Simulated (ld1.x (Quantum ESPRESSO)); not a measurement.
# LDA (PZ) TM dataset for Po, scalar-relativistic all-electron reference.

ld1.x (Quantum ESPRESSO) 7.5 was run on this input:

```
&input
   title='Po', zed=84., rel=1, dft='PZ', iswitch=3,
   config='[Xe] 4f14 5d10 6s2 6p4',
   nld=3, rlderiv=2.20, eminld=-4.0, emaxld=5.0, deld=0.02
 /
 &inputp
   pseudotype=2, tm=.true., lloc=1,
   nlcc=.false.,
   file_pseudopw='Po.UPF', file_wfcaegen='ae.wfc', file_wfcncgen='nc.wfc', file_beta='beta', file_chi='chi'
 /
3
6S  1  0   2.00   0.00  0.85  0.85  0.0
5D  3  2  10.00   0.00  1.45  1.45  0.0
6P  2  1   4.00   0.00  2.00  2.00  0.0
 &test
   configts(1)='5d10 6s2 6p4'
 /
```

Command:

```bash
ld1.x < Po.in > Po.out
```

The program printed (shortened: banner, matrices, multipoles, cross overlaps and the repeated all-electron block are left out):

```
[... start of the log left out ...]
     s(5S/5S) =  1.000000  <r> =   0.8084  <r2> =    0.7317  r(max) =   0.7552
     s(5P/5P) =  1.000000  <r> =   0.9204  <r2> =    0.9541  r(max) =   0.8346
     s(4D/4D) =  1.000000  <r> =   0.4145  <r2> =    0.1982  r(max) =   0.3750
     s(4F/4F) =  1.000000  <r> =   0.4291  <r2> =    0.2191  r(max) =   0.3351
     s(5D/5D) =  1.000000  <r> =   1.1758  <r2> =    1.5946  r(max) =   0.9942
     s(6S/6S) =  1.000000  <r> =   2.0490  <r2> =    4.7441  r(max) =   1.7890
     s(6P/6P) =  1.000000  <r> =   2.8130  <r2> =    9.1318  r(max) =   2.2972

     ------------------------ End of All-electron run ------------------------

     --------------------- Generating NC pseudopotential ---------------------

      Generating local pot.: lloc=1, matching radius rcloc =   2.0000

      Wfc   6S  rcut= 0.856  Using Troullier-Martins method

      Wfc   5D  rcut= 1.447  Using Troullier-Martins method

       Warning: n=1, l=0 expected 0 nodes, found 1
       Setting wfc to zero for this iteration
       (This warning will only be printed once per wavefunction)

     ------------------- End of pseudopotential generation -------------------

     Computing logarithmic derivative in   2.19889

       Warning: n=3, l=2 expected 0 nodes, found 1
       Setting wfc to zero for this iteration
       (This warning will only be printed once per wavefunction)

 %%%%%%%%%%%%%%%%%%%%%%%%%%%%%%%%%%%%%%%%%%%%%%%%%%%%%%%%%%%%%%%%%%%%%%%%%%%%%%
     Error in routine run_pseudo (1):
     Errors in PS-KS equation
 %%%%%%%%%%%%%%%%%%%%%%%%%%%%%%%%%%%%%%%%%%%%%%%%%%%%%%%%%%%%%%%%%%%%%%%%%%%%%%

     stopping ...
```

The run stopped because the pseudo-atom solver did not find the valence states with the expected number of nodes, which is the usual sign of a ghost state.

The run took about 0.97 s on one core of a shared server CPU.
